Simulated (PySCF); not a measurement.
Screening by computed properties: pick the candidate that meets the target.

Species are written as SMILES; each is one conformer at its optimised geometry, gas phase, non-relativistic unless stated. Electronic properties by PySCF.

Dipoles, sizes and rotational constants follow the conformer. The torsions of the flexible species, by atom-mapped SMILES:
- `[CH3:1]/[C:2](=[CH:3]\[CH2:4][O:5][CH:6]=[O:7])[CH:8]([Cl:9])[Cl:10]`: C2–C3–C4–O5 -176°, C3–C4–O5–C6 -163°, C4–O5–C6–O7 0°, C1–C2–C8–Cl9 63°
- `[F:1][C:2]([F:3])([F:4])[C@H:5]1[O:6][CH2:7][C:8]12[CH2:9][O:10][CH2:11]2`: F1–C2–C5–O6 65°
- `[CH3:1][C:2]([CH3:3])([CH3:4])[O:5][CH2:6][C:7]([F:8])=[C:9]([F:10])[F:11]`: C1–C2–O5–C6 171°, C2–O5–C6–C7 75°, O5–C6–C7–F8 -118°
- `[CH3:1][C:2]([CH3:3])([CH3:4])[P@@:5]([CH3:6])(=[O:7])[CH2:8][OH:9]`: C1–C2–P5–C6 -176°, C2–P5–C8–O9 -173°, H–O9–C8–P5 46°

(1) Wanted: dipole moment above 3 D (PBE0/pcSseg-1) and smallest rotational constant above 0.7 GHz (GFN2-xTB), at GFN2-xTB geometries. Which candidate meets both?
A. `CC(C)(C)[P@@](C)(=O)CO`
B. `FC(F)(F)[C@H]1OCC12COC2`
C. `CC(C)(C)OCC(F)=C(F)F`
D. `C/C(=C\COC=O)C(Cl)Cl`

Results:

(1) A. Computed values:
```
                species  dipole moment  smallest rotational constant
   C/C(=C\COC=O)C(Cl)Cl         1.33 D                     0.333 GHz
   CC(C)(C)OCC(F)=C(F)F         1.76 D                     0.604 GHz
FC(F)(F)[C@H]1OCC12COC2         1.95 D                     0.755 GHz
 CC(C)(C)[P@@](C)(=O)CO         3.80 D                     0.978 GHz
```

Cost: 4 timed runs behind this (PBE0/pcSseg-1 NMR shielding; inputs of 18 to 24 atoms) needed 46 to 70 s of wall time each, on one thread of Intel Xeon or Intel Xeon 6975P-C (where recorded). Some hosts were shared with other jobs, which can slow a run.
